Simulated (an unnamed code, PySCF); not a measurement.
Reaction 2 R1 → P1 + P2, each structure at its B3LYP-D3(BJ)/def2-SVP stationary point, reached from a drawn start (curvature not checked).
R1: C6H17NSi (SMILES CC(C)N([SiH3])C(C)C), charge 0, multiplicity 1.
P1: SiH4 (SMILES [SiH4]), charge 0, multiplicity 1.
P2: C12H30N2Si (SMILES CC(C)N([SiH2]N(C(C)C)C(C)C)C(C)C), charge 0, multiplicity 1.

P less R. No zero-point or thermal terms. One arrangement of each flexible species, with no search for the lowest.

Codes used: unnamed code (Gaussian orbitals); PySCF for the D3/D4 terms. Each number belongs to the level named beside it.

### Question
One of these levels gives 3.58 kcal/mol for the reaction energy. Which?
A. HF/cc-pV(T+d)Z
B. PBE-D4/def2-TZVPP
C. r2SCAN/def2-TZVPP
D. wB97M-V/def2-TZVPP

### Answer
A, HF/cc-pV(T+d)Z. The others give -3.26 (PBE-D4/def2-TZVPP), -1.39 (r2SCAN/def2-TZVPP), -3.95 (wB97M-V/def2-TZVPP)

The unnamed code is an electronic-structure program.
